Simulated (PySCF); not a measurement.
**Spinor energies of Md⁶²⁺ (mendelevium, charge +62)**

Start: [Kr] 4d3; 4d3/2 filled at m_j = -1/2, +1/2, +3/2. Calculated with PySCF 2.14 in an even-tempered Gaussian basis (16 s from 11 bohr⁻², ratio 2.8; 14 p from 15 bohr⁻², ratio 2.8; 9 d from 15 bohr⁻², ratio 2.8; 3 f from 54 bohr⁻², ratio 3): generalised Hartree-Fock with the X2C-1e Hamiltonian and a Gaussian nucleus; one run each with spin-orbit coupling (SO) switched off, then screened by Boettger's factors.

| spinor shell | electrons | ε, spin-free (eV) | ε, screened SO (eV) | weight of nominal j (screened SO) | rms radius, screened SO (bohr) |
| --- | --- | --- | --- | --- | --- |
| 1s1/2 | 2 | -150251.4 | -150096.1 | 1.000 | 0.0131 |
| 2s1/2 | 2 | -32314.0 | -32259.7 | 1.000 | 0.0534 |
| 2p1/2 | 2 | -26687.3 | -31321.1 | 1.000 | 0.0443 |
| 2p3/2 | 4 | -26687.3 | -25158.4 | 1.000 | 0.0550 |
| 3s1/2 | 2 | -11089.4 | -11068.4 | 1.000 | 0.135 |
| 3p1/2 | 2 | -9523.0 | -10649.1 | 1.000 | 0.128 |
| 3p3/2 | 4 | -9523.0 | -9131.3 | 1.000 | 0.148 |
| 3d3/2 | 4 | -8348.3 | -8518.1 | 1.000 | 0.127 |
| 3d5/2 | 6 | -8348.3 | -8217.5 | 1.000 | 0.132 |
| 4s1/2 | 2 | -5152.2 | -5144.2 | 1.000 | 0.283 |
| 4p1/2 | 2 | -4588.3 | -4971.7 | 1.000 | 0.276 |
| 4d3/2 | 3 | -4147.8 | -4196.9 | 1.000 | 0.291 |

Q: Where does 4p3/2 lie, and what is the 4p spin-orbit splitting (screened SO)?

A: At -4451.3 eV, 520.36 eV above 4p1/2.

```json
{"quantity": "E (hartree)", "spin-free": "-32417.48139", "screened SO": "-32589.97577"}
{"quantity": "M_J", "spin-free": "3/2", "screened SO": "3/2"}
{"quantity": "⟨J²⟩", "spin-free": "6.750", "screened SO": "3.752"}
{"quantity": "⟨L²⟩", "spin-free": "12.000", "screened SO": "7.693"}
{"quantity": "⟨S²⟩", "spin-free": "3.750", "screened SO": "2.318"}
```

Each row is a mean over spinors that exchange with the open shell spreads, by up to 19.399 eV (4p1/2).

Breit and QED terms are absent; they matter most for the inner s and p1/2 levels.

Densities and radii are taken from the X2C orbitals without a picture-change correction, which distorts them close to the nucleus.

Without spin-orbit coupling the j labels of p, d and f shells carry no meaning; the spin-free column gives the mean over the occupied spinors of each nl shell, and its ⟨J²⟩ belongs to a mixture of degenerate components.

Run times: of two timed runs behind this, the shorter took 10 s of wall time and the longer 25 s, on one thread of Arm Neoverse N1. The hosts were shared with other jobs, which can slow a run. Work shared with other runs, such as the integrals, isn't counted.
